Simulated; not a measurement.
Reactions of BH3O2S (`OB(O)S`).

Isolated molecules relaxed with PBE0-D4/def2-TZVP; ΔE leaves out vibrations. CBS: MP2 limit from def2 TZ/QZ plus the TZ coupled-cluster correction, frozen cores. This one scheme is used for every species, atoms too. Functionals use def2-TZVPP. No spin–orbit coupling; open shells (•) take unrestricted orbitals. Spin–orbit coupling would lower the free atoms: a little for B, F, O, S. For Br, Ge, Se outer-core shells are correlated without core-valence functions, so the limit isn't a true one: a few kJ/mol of doubt a bond, and 10 to 20 or more in all where bonds break to atoms. Scalar relativity is left out up to krypton. Each species was taken in one conformer, which may not be the lowest.

| reaction | CCSD(T)/CBS(def2) (eV) |
| --- | --- |
| `OB(O)S` + `FC(F)(F)S` → `OB(O)SC(F)(F)F` + H₂S | -0.06 |
| `OB(O)S` + `C[SeH]` → `C[Se]B(O)O` + H₂S | -0.05 |
| `OB(O)S` + `O[SiH](Cl)[O][GeH3]` → `OB(O)[O][GeH3]` + `O[SiH](S)Cl` | -0.07 |
| `OB(O)S` + F• → `OB(O)[S]`• + H–F | -2.07 |
| `OB(O)S` → B• + 3 H• + 2 O• + S• | ? |
| `OB(O)S` + `C=C(F)[SiH2]O` → `OBS` + `C=C(F)[SiH](O)O` | ? |
| `OB(O)S` + `OB(O)O` → `OB(O)OB(O)O` + H₂S | -0.64 |
| `OB(O)S` + `CC(C)(C)Br` → `OB(O)Br` + `CC(C)(C)S` | ? |
| `OB(O)S` + CH₃OH → `COB(O)S` + H₂O | -0.15 |
| `OB(O)S` + CH₃OH → `COB(O)O` + H₂S | -0.77 |

Question: Fill in the missing values. (Estimate.)

Answer: The calculation gave: `OB(O)S` → B• + 3 H• + 2 O• + S•: +28.98 eV; `OB(O)S` + `C=C(F)[SiH2]O` → `OBS` + `C=C(F)[SiH](O)O`: 0.00 eV; `OB(O)S` + `CC(C)(C)Br` → `OB(O)Br` + `CC(C)(C)S`: -0.14 eV.

Largest T1 diagnostic: 0.014, for B•.

Wall times of runs on species here (2 to 15 atoms): PBE0-D4/def2-TZVPP single point (23 runs), 0.15 to 7.5 s each on 2 to 4 threads, plus one NVIDIA H100 GPU for 2 of the runs; PBE0-D4/def2-TZVP vibrational analysis (17 runs), 0.8 s to 5.1 min each on 2 to 4 threads, plus one NVIDIA H100 GPU for one of the runs. They ran on various AMD EPYC, Arm Neoverse and Intel Xeon processors (where recorded). Some hosts and some GPUs were shared, and the program was a development build.
